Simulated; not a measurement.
Calculated with an electronic-structure code (gas phase, PBE0-D4/def2-TZVP geometries, no zero-point term in ΔE). CCSD(T)/CBS adds triple-zeta CCSD(T) − MP2 to the extrapolated MP2 energy (def2 sets, frozen cores). Functionals use def2-TZVPP. One conformer a species, not always the lowest.

Consider the isomerisation: `CB(C)CO` → `CBOCC`.

Task: Is it downhill or uphill in electronic energy at CCSD(T)/CBS, and by how much? (Estimate.)

Result: The calculation gave: Downhill: ΔE = -26.9 kcal/mol.

Task: What do these levels give: ωB97M-V, r2SCAN, HF/def2-TZVPP, CCSD/def2-TZVPP, MP2/def2-QZVPP, SCS-MP2/def2-QZVPP? (Estimate.)

Result: Computed: ωB97M-V -26.2, r2SCAN -25.8, HF/def2-TZVPP -30.6, CCSD/def2-TZVPP -27.7, MP2/def2-QZVPP -27.2, SCS-MP2/def2-QZVPP -28.4 kcal/mol.

Largest T1 diagnostic among the species: 0.012.

In def2-TZVPP, CCSD(T) changes the Hartree–Fock value by +3.0 kcal/mol (the triples alone add +0.1 kcal/mol) and MP2 changes it by +3.0 kcal/mol. The D4 term adds +0.8 kcal/mol with B3LYP and +0.4 kcal/mol with PBE0; it sums over pairs of atoms, weighted by their polarisabilities, and B3LYP, whose exchange is more repulsive, gets the larger term.

B3LYP here is the variant with VWN-RPA as its local correlation; programs differ in this.

Wall-clock times of runs on species here (14 atoms): PBE0-D4/def2-TZVPP single point (2 runs), 4.7 to 4.8 s each; wB97M-V/def2-TZVPP single point (2 runs), 19 to 20 s each; PBE0-D4/def2-TZVP relaxation (2 runs), 38 s to 1.7 min each; CCSD(T)/def2-TZVPP single point (2 runs), 6.3 to 6.5 min each. They ran on 4 threads of Arm Neoverse N1 (where recorded). Some hosts were shared, and the program was a development build.
